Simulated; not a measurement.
Values are calculated unless marked as measured or tabulated.
Question: Species: Rn XXXIII. Configuration: [Kr] 4d10 4f8 (the NIST ground configuration). Level of theory: scalar-relativistic Kohn-Sham, BLYP, spin-polarised, spherical densities, finite nucleus; open shells are filled with parallel spins first (spin-orbit coupling, left out, can overturn this in heavy ions); Fermi nuclear charge, rms radius 5.6915 fm (a radial shooting solver on a logarithmic mesh with Libxc functionals). Some entries of the table are withheld. Estimate them.

orbital,occ.,eigenvalue (eV),r(max) (bohr)
1s down,1,-99665.54,0.009127
1s up,1,-99665.52,0.009127
2s up,1,-19048.31,0.05342
2s down,1,-19048.03,0.05342
2p up,3,-16326.99,0.04489
2p down,3,-16326.75,0.04489
3s up,1,-5489.939,0.1507
3s down,1,-5482.305,0.1506
3p up,3,-4719.079,0.1517
3p down,3,-4711.183,0.1516
3d up,5,-3981.438,0.1237
3d down,5,-3975.367,0.1236
4s up,1,-2069.906,0.3323
4s down,1,-2058.612,0.3325
4p up,3,-1806.759,0.3500
4p down,3,-1796.137,0.3502
4d up,5,-1522.978,0.3501
4d down,5,-1512.468,0.3504
4f up,7,-1225.080,0.2996
4f down,1,-1213.169,0.3005
5s up,0,-1047.802,0.6443
5s down,0,-1042.548,0.6461
5p up,0,(1),0.6886
5p down,0,(2),0.6910

Answer: 
(1) 5p up eigenvalue (eV): -944.7657
(2) 5p down eigenvalue (eV): -940.2929

The calculation behind this took 0.2 s of wall time on one thread (processor not recorded).
